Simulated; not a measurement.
C2H4BFO can be A, `C=C(O)BF`, or B, `OC1CB1F`.

Computed with an electronic-structure code on PBE0-D4/def2-TZVP structures; ΔE is electronic, products minus reactants. CCSD(T)/CBS adds triple-zeta CCSD(T) − MP2 to the extrapolated MP2 energy (def2 sets, frozen cores). DFT in def2-TZVPP. B3LYP here is the variant with VWN-RPA as its local correlation; programs differ in this. Each species was taken in one conformer, which may not be the lowest.

A:

Z-matrix (Å, degrees):
```
C
C 1 1.339
H 1 1.081 2 119.4
H 1 1.087 2 123.1 3 180.0
O 2 1.356 1 124.6 3 -180.0
B 2 1.553 1 118.7 3 -0.0
H 5 0.963 2 109.8 1 -0.0
F 6 1.319 2 120.4 1 -180.0
H 6 1.197 2 121.1 1 0.0
```

B:

```xyz
9

O    -0.8165    1.4733   -0.0671
C    -0.4539    0.1629   -0.4136
C     1.0399   -0.2445   -0.1453
B    -0.0860   -0.9023    0.6135
F    -0.4453   -1.6332    1.6394
H    -1.6768    1.4473    0.3586
H    -0.7653   -0.1340   -1.4172
H     1.6244    0.4762    0.4277
H     1.5794   -0.6457   -0.9961
```

Problem. Which isomer does CCSD(T)/CBS put lower? Give the gap. (An estimate is asked.)

Solution. The calculation gave: A, by 116.4 kJ/mol.

Problem. Give E(B) − E(A) in kJ/mol with BLYP-D4, CCSD(T)/def2-SVP, B2PLYP, ωB97M-V, HF/def2-TZVPP, PBE-D4, B3LYP-D4. (Estimate.)

Solution. The program gave: BLYP-D4 125.9, CCSD(T)/def2-SVP 117.1, B2PLYP 119.6, ωB97M-V 106.4, HF/def2-TZVPP 133.2, PBE-D4 103.4, B3LYP-D4 120.5. None reverses the order clearly.

Problem. Does the order hold for the free energy at 298.15 K (harmonic terms from PBE0-D4)? (An estimate is asked.)

Solution. The program gave: Yes: G(B) − G(A) = +116.7 kJ/mol, for one conformer each.

Largest T1 diagnostic: 0.013.

From BLYP to BHLYP (50 % exact exchange), in def2-TZVPP and without D4, E(B) − E(A) moves by −5.5 kJ/mol. In def2-TZVPP, CCSD(T) changes the Hartree–Fock value by −14.6 kJ/mol (the triples alone add +2.1 kJ/mol) and MP2 changes it by −20.5 kJ/mol.

Wall times of runs on species here (9 atoms): BLYP-D4/def2-TZVPP single point (2 runs), 2 to 2.6 s each; PBE0-D4/def2-TZVPP single point (2 runs), 2.6 to 3.4 s each; CCSD(T)/def2-SVP single point (2 runs), 4.4 to 6 s each; B97M-V/def2-TZVPP single point (2 runs), 9.5 to 12 s each; PBE0-D4/def2-TZVP relaxation (2 runs), 19 to 40 s each; PBE0-D4/def2-TZVP vibrational analysis (2 runs), 2 to 2.4 min each. They ran on 2 threads of Arm Neoverse V1 or Arm Neoverse V2. The hosts were shared with other jobs. The program was a development build.
